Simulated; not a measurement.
Input (PBE0/STO-3G):

Input:
```yaml
crystal:
  periodic: [false, false, false]
  atoms:
    - {symbol: C, position_ang: [-2.53033039, -0.84647831, -0.32025296]}
    - {symbol: C, position_ang: [-1.22528358, -0.15456435, -0.07378244]}
    - {symbol: C, position_ang: [-1.10848994, 1.15304025, 0.34301818]}
    - {symbol: C, position_ang: [0.08400095, 1.78343607, 0.56707496]}
    - {symbol: C, position_ang: [1.23696022, 1.02861443, 0.35113275]}
    - {symbol: C, position_ang: [1.09796669, -0.29431631, -0.07085042]}
    - {symbol: C, position_ang: [2.29530530, -1.16748652, -0.32310942]}
    - {symbol: N, position_ang: [-0.09681633, -0.85451503, -0.27263856]}
    - {symbol: H, position_ang: [-3.37012242, -0.18366538, -0.11846055]}
    - {symbol: H, position_ang: [-2.58545313, -1.18574829, -1.35644026]}
    - {symbol: H, position_ang: [-2.61244851, -1.73031464, 0.31510194]}
    - {symbol: H, position_ang: [0.14332641, 2.81431992, 0.89499387]}
    - {symbol: H, position_ang: [2.21884038, 1.45718536, 0.50702627]}
    - {symbol: H, position_ang: [2.29517450, -1.51958759, -1.35604997]}
    - {symbol: H, position_ang: [3.22649201, -0.63420388, -0.13526003]}
    - {symbol: H, position_ang: [2.26112963, -2.04985174, 0.31817448]}
basis:
  gaussian:
    orbitals: STO-3G
hamiltonian:
  xc: {name: PBE0}
magnetization: {spin_polarized: true, initial_magnetization: 1}
```

Output:

```
Functional definition: PBE0
integrals: 0.02 GiB planned
679 factors; integrals over basis functions are off by at most 4.5e-5 eV
0.11 GiB of the device are held for the grids
0.14 GiB of device memory are held for the factors and their scratch space
mean field: 0.17 GiB planned
mean field evaluation 1: about -8757.0892 eV, gradient 1.3e1 eV
mean field evaluation 2: about -8756.7750 eV, gradient 1.7e1 eV
mean field evaluation 4: about -8758.2605 eV, gradient 1.8e0 eV
mean field evaluation 8: about -8758.1959 eV, gradient 2.3e-1 eV
mean field evaluation 16: about -8758.1980 eV, gradient 1.1e-3 eV
mean field -8758.19798269 eV, -321.8578393439 hartree, gradient 1.3e-5 eV, S^2 0.764383; 0 other end points of the search recorded, 0 dependent functions left out
reference -8758.19800539 eV, -321.8578401782 hartree; 29, 28 occupied and 19, 20 virtual orbitals, 679 factors
Total energy: -8758.19800539 eV, -321.8578401782 hartree
```
